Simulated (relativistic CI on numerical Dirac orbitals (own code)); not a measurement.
Energy levels of Sg XCV

Computed by Dirac-Coulomb-Breit CI, KLI orbitals optimised for each configuration, model QED (radiative potential, 1s self-energy scaled to tabulated hydrogen-like ionisation energies), unscaled Slater integrals (own radial code, finite nucleus).

CI space (outside the closed core [Ne]): 3s², 3s3p, 3p², 3s3d, 3d², 3p3d, 3p4s, 3s4s, 3d4s, 3s4p, 3s4d, 3s4f, 3s5s, 3s5p, 4s², 3s5d. Levels of other configurations are missing.

```
No.  Configuration  Term  J   E (Ry)    %  Lifetime (s)
  1            3s²    ¹S  0    0.000   99              
  2           3s3p   ³P°  0   18.814  100              
  3           3s3p   ³P°  1   20.806   68      2.14e-11
  4            3p²    ³P  0   44.433   67      3.56e-12
  5           3s3p   ³P°  2  183.701  100      1.86e-11
  6           3s3p   ¹P°  1  188.037   68      9.84e-15
  7            3p²    ¹D  2  206.252   41      2.32e-13
  8            3p²    ³P  1  207.394   98      1.45e-14
  9           3s3d    ³D  1  208.415   98      1.56e-14
 10           3s3d    ³D  2  211.192   43      7.85e-15
 11           3p3d   ³F°  2  228.331   75      8.01e-12
 12           3p3d   ³D°  1  232.954   51      1.32e-14
 13           3s3d    ³D  3  240.051  100      5.17e-13
 14           3s3d    ¹D  2  242.030   64      3.05e-13
 15           3p3d   ³P°  2  262.575   48      4.84e-13
 16           3p3d   ³F°  3  263.044   46      5.71e-13
 17            3p²    ³P  2  373.039   66      6.67e-15
 18            3p²    ¹S  0  375.397   67      6.72e-15
 19           3p3d   ³D°  2  395.130   53      7.64e-15
 20           3p3d   ³F°  3  396.192   52      7.97e-15
 21           3p3d   ³P°  1  396.313   55      7.57e-15
 22           3p3d   ³P°  0  396.349  100      7.52e-15
 23            3d²    ³F  2  418.550   69      8.94e-15
 24            3d²    ³P  0  421.843   63      8.56e-15
 25           3p3d   ³F°  4  425.501  100      1.39e-14
 26           3p3d   ¹D°  2  426.822   45      1.30e-14
 27           3p3d   ³D°  3  428.790   68      1.31e-14
 28           3p3d   ¹P°  1  430.329   62      1.25e-14
 29            3d²    ³F  3  449.757  100      1.75e-14
 30            3d²    ³P  2  451.089   50      1.68e-14
 31            3d²    ¹G  4  451.376   77      1.81e-14
 32            3d²    ³P  1  451.878  100      1.65e-14
 33            3d²    ³F  4  481.931   77      2.75e-13
 34            3d²    ¹D  2  483.231   48      2.40e-13
 35            3d²    ¹S  0  486.389   63      1.85e-13
 36           3s4s    ³S  1  593.020  100      2.16e-15
 37           3s4s    ¹S  0  595.065  100      2.21e-15
 38           3s4p   ³P°  0  602.646  100      7.36e-15
 39           3s4p   ³P°  1  602.770   67      2.48e-15
 40           3p4s   ³P°  0  615.090  100      2.81e-15
 41           3p4s   ³P°  1  615.239   67      2.44e-15
 42           3s4p   ³P°  2  669.429  100      1.30e-14
 43           3s4p   ¹P°  1  670.000   67      5.48e-15
 44           3s4d    ³D  1  678.447  100      2.13e-15
 45           3s4d    ³D  2  678.511   61      2.12e-15
```

Energies count from the lowest computed level; ° marks odd parity; lifetimes are radiative, by E1, M1, E2, M2 decay to levels of this space only; some are left blank where a channel outside the calculation adds to the decay or the decay crosses a small, uncertain gap.

The mean weight of the leading LS term, summed over parents, in these 45 levels is 74 %, and that of the leading jj configuration (from the same eigenvectors) 98 %, so jj coupling describes them better and the LS labels are nominal.

At this charge energies of transitions that change n are usually good to better than 1 %, and those within a shell (Δn = 0) to a few per cent.

LS names give the leading component of a level, which can be under half, so a name can repeat, a term be missing and a line seem to break the LS rules.

Timing: the run behind this took 0.76 s of wall time on one thread (processor not recorded).
